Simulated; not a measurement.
`CB[SiH](O)I` + H₂ → `O[SiH2]I` + `BC`  (hydrogenolysis of the Si–B bond)

Gas-phase electronic energies from the program, PBE0-D4/def2-TZVP geometries. CCSD(T)/CBS adds triple-zeta CCSD(T) − MP2 to the extrapolated MP2 energy (def2 sets, frozen cores). This one scheme is used for every species. DFT in def2-TZVPP. B3LYP here is the variant with VWN-RPA as its local correlation; programs differ in this. Elements past krypton have def2 core potentials. For I outer-core shells are correlated without core-valence functions, which leaves a few kJ/mol of doubt a bond. Each species was taken in one conformer, which may not be the lowest.

Is it downhill or uphill in electronic energy at CCSD(T)/CBS, and by how much? (Estimate.)

The calculation gave: Downhill: ΔE = -5.8 kcal/mol.

What do these levels give: PBE-D4, B3LYP-D4, ωB97M-V, PBE, r2SCAN, SCS-MP2/def2-QZVPP? (Best estimate.)

The calculation gave: PBE-D4 -1.4, B3LYP-D4 -5.4, ωB97M-V -6.8, PBE -3.6, r2SCAN -4.5, SCS-MP2/def2-QZVPP -8.0 kcal/mol.

Largest T1 diagnostic among the species: 0.011.

In def2-TZVPP, CCSD(T) changes the Hartree–Fock value by +9.8 kcal/mol (the triples alone add +1.8 kcal/mol) and MP2 changes it by +10.1 kcal/mol. From PBE to PBE0 (25 % exact exchange), in def2-TZVPP and without D4, ΔE moves by −2.3 kcal/mol. The D4 term adds +3.5 kcal/mol with B3LYP and +2.0 kcal/mol with PBE0; it sums over pairs of atoms, weighted by their polarisabilities, and B3LYP, whose exchange is more repulsive, gets the larger term.

Wall times of runs on species here (2 to 11 atoms): PBE-D4/def2-TZVPP single point (4 runs), 0.1 to 12 s each; CCSD(T)/def2-TZVPP single point (4 runs), 0.1 s to 4.7 min each. They ran on 2 to 4 threads of AMD EPYC or Arm Neoverse V2 (where recorded). Some hosts were shared with other jobs. The program was a development build.
